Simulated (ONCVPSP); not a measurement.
## Pseudopotential generation for Tb (Z = 65): ONCV, PBE, fully relativistic.

ONCVPSP 4.0.1 input, shortened (lines: element, Z, core and valence counts, functional; n l f; lmax; l rc ep ncon nbas qcut; lloc lpopt rc5 dvloc0; l nproj debl; icmod fcfact rcfact), PBE, fully relativistic:

```
  Tb 65.00   11    2        4      upf
    1    0    2.00
    2    0    2.00
    2    1    6.00
    3    0    2.00
    3    1    6.00
    3    2   10.00
    4    0    2.00
    4    1    6.00
    4    2   10.00
    5    0    2.00
    5    1    6.00
    4    3    9.00
    6    0    1.50
    3
    0    3.10    0.00    4    7    2.30
    1    3.15    0.06    4    7    3.00
    2    3.30    0.03    5   10    3.20
    3    0.80    0.00    5    9   22.90
    4    5    0.60    0.00
    0    2    0.70
    1    1    2.60
    2    2    2.90
    3    2    1.40
    0    0.00    0.00
```

Open shells are filled in proportion to 2j + 1.

All-electron outer shells of the reference configuration (PBE, scalar-relativistic, ld1.x):

```json
{"shell": "6s", "level (eV)": "-6.14", "outermost node (bohr)": "1.60", "outermost maximum (bohr)": "3.41"}
{"shell": "4f", "level (eV)": "-6.05", "outermost node (bohr)": "–", "outermost maximum (bohr)": "0.56"}
```

Question: Does this generation succeed?

Answer: No. ONCVPSP 4.0.1 stopped with "ERROR pspot: first pseudo wave function has node, program will stop": the optimised pseudo-wave of the first projector has a node, so the radial equation cannot be inverted for a potential. It happened in the s channel.

Time and hardware: the ONCVPSP run behind this lasted 0.69 s of wall time on one thread (processor not recorded).
